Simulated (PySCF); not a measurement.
Gas-phase reaction: TaCl4NH2 + NH = TaCl3NH + Cl + NH2, at 500 K and a standard pressure of 1 bar. Level: B3LYP/def2-TZVP†.

Computed with PySCF and rigid-rotor harmonic-oscillator thermochemistry at 1 bar. † marks an energy on the PBE0/def2-TZVP geometry and frequencies. Open shells (unrestricted): NH (multiplicity 3), Cl (multiplicity 2, electronic degeneracy 6), NH2 (multiplicity 2); the rest are closed-shell singlets. Spin-orbit splitting is ignored; it lowers the true energy and changes the entropy of Cl. B3LYP is the form with VWN-RPA correlation. Ta: scalar-relativistic def2 core potential, no spin-orbit coupling. TaCl4NH2, TaCl3NH: computed as isolated molecules; such fragments, hydroxides, amides, oligomers or adducts are transient or little studied in the gas. The harmonic model lacks anharmonicity and excited electronic states, which grow with temperature; levels with a mode under 35 cm⁻¹ are left out. Soft modes under 120 cm⁻¹ make the harmonic entropy rough for TaCl4NH2, TaCl3NH.

```tsv
species	E (Ha)	H(500 K) − E (kJ/mol)	S°(500 K) (J/mol/K)
TaCl4NH2	-1954.23235	138.0	485.7
NH	-55.24488	34.3	196.1
TaCl3NH	-1493.35173	90.5	425.2
Cl	-460.16699	10.4	179.0
NH2	-55.90451	67.1	212.4
```
E: electronic energy; H − E holds the zero-point and thermal terms. 1 Ha = 2625.5 kJ/mol.

### Question
Work out ΔH°, ΔS°, ΔG° and log10 K from these numbers.

### Answer
1. ΔE = 1×(-1493.35173) + 1×(-460.16699) + 1×(-55.90451) − 1×(-1954.23235) − 1×(-55.24488) = 0.05400 Ha = 141.8 kJ.
2. Δ(H − E) = 1×(90.5) + 1×(10.4) + 1×(67.1) − 1×(138.0) − 1×(34.3) = -4.3 kJ, so ΔH° = 137.5 kJ.
3. ΔS° = 1×(425.2) + 1×(179.0) + 1×(212.4) − 1×(485.7) − 1×(196.1) = 134.8 J/K; the number of gas molecules changes by +1.
4. ΔG° = ΔH° − TΔS° = 137.5 − 500×(134.8)/1000 = 70.1 kJ.
5. log10 K = −ΔG°/(RT ln 10) = -7.32, with RT ln 10 = 9.57 kJ/mol; at standard pressures the reactants are favoured.
6. A shift of 10 kJ in ΔE would move log10 K by 1.04 here.
For scale, ΔH°(298 K) is 139 kJ at this level, 172 kJ at ωB97M-V/def2-TZVP†, and runs from 127 to 208 kJ over the 16 levels computed.
